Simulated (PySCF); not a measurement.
# Levels of No⁸⁹⁺ from EOM-EA-GCCSD

Reference: closed-shell No⁹⁰⁺, [Ne] 3s2; one electron is added. Calculated with PySCF 2.14, two-component X2C-1e with screened spin-orbit coupling, an uncontracted even-tempered set (16 s from 15 bohr⁻², ratio 2.6; 15 p from 19 bohr⁻², ratio 2.6; 6 d from 20 bohr⁻², ratio 2.8; 4 f from 260 bohr⁻², ratio 2.8); frozen 1s2; the 48 highest virtual spinors dropped; of the others 50 kept and the rest restored at second order. No Breit or QED terms. Binding energies in eV.

```json
{"level": "3p1/2", "Koopmans": "15195.1", "second order": "15196.0", "EOM-CCSD": "15194.9"}
{"level": "3p3/2", "Koopmans": "13374.4", "second order": "13377.1", "EOM-CCSD": "13377.4"}
{"level": "3d3/2", "Koopmans": "13033.1", "second order": "13047.2", "EOM-CCSD": "13007.6"}
{"level": "3d5/2", "Koopmans": "12675.6", "second order": "12673.5", "EOM-CCSD": "12675.5"}
```

In EOM-CCSD the overlap with the one-orbital guess is low for 3d3/2 (weight 0.62). That can mean mixing with two-particle, one-hole states, where second order and EOM-CCSD lose accuracy, or only a rotation among the degenerate components of the shell; the terms of those configurations are not listed.

For comparison, the ionisation energy of No⁸⁹⁺ is 15200 ± 300 eV (theoretical estimate listed by NIST; NIST Atomic Spectra Database, ionization energies).

Only part of the computed levels is shown.
